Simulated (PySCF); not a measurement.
Al2(mu-Cl)2(Me)4 (C4H12Al2Cl2), SMILES [Al]([CH3])([Cl])[CH3].[Cl][Al]([CH3])[CH3] (of the two monomers; the molecule is their bridged dimer), neutral, multiplicity 1. Atoms are numbered in the order given.

```xyz
20

Al     1.6500     0.0000     0.0014
Al    -1.6500     0.0000     0.0014
Cl     0.0000    -1.6460    -0.0088
C      2.4796     0.0000     1.7603
H      3.1191     0.8876     1.8997
H      1.7299     0.0000     2.5673
H      3.1191    -0.8876     1.8997
C      2.5027     0.0000    -1.7464
H      3.1441     0.8876    -1.8773
H      3.1441    -0.8876    -1.8773
H      1.7637     0.0000    -2.5632
Cl     0.0000     1.6460    -0.0088
C     -2.4796     0.0000     1.7603
H     -3.1191     0.8876     1.8997
H     -3.1191    -0.8876     1.8997
H     -1.7299     0.0000     2.5673
C     -2.5027     0.0000    -1.7464
H     -3.1441     0.8876    -1.8773
H     -1.7637     0.0000    -2.5632
H     -3.1441    -0.8876    -1.8773
```
Charge 0, spin multiplicity 1.

The structure is a stationary point at PBE0-D3(BJ)/def2-SVP. The isomer is the one that the SMILES or the coordinates give; other isomers of the formula were not compared.

All values below come from PySCF with PBE/def2-SVP.

Atomic charges (e):

```tsv
atom	Löwdin	IAO
Al1	0.33	0.90
Al2	0.33	0.90
Cl3	0.06	-0.25
C4	-0.33	-0.78
H5	0.04	0.15
H6	0.04	0.15
H7	0.04	0.15
C8	-0.33	-0.78
H9	0.04	0.15
H10	0.04	0.15
H11	0.04	0.15
Cl12	0.06	-0.25
C13	-0.33	-0.78
H14	0.04	0.15
H15	0.04	0.15
H16	0.04	0.15
C17	-0.33	-0.78
H18	0.04	0.15
H19	0.04	0.15
H20	0.04	0.15
```
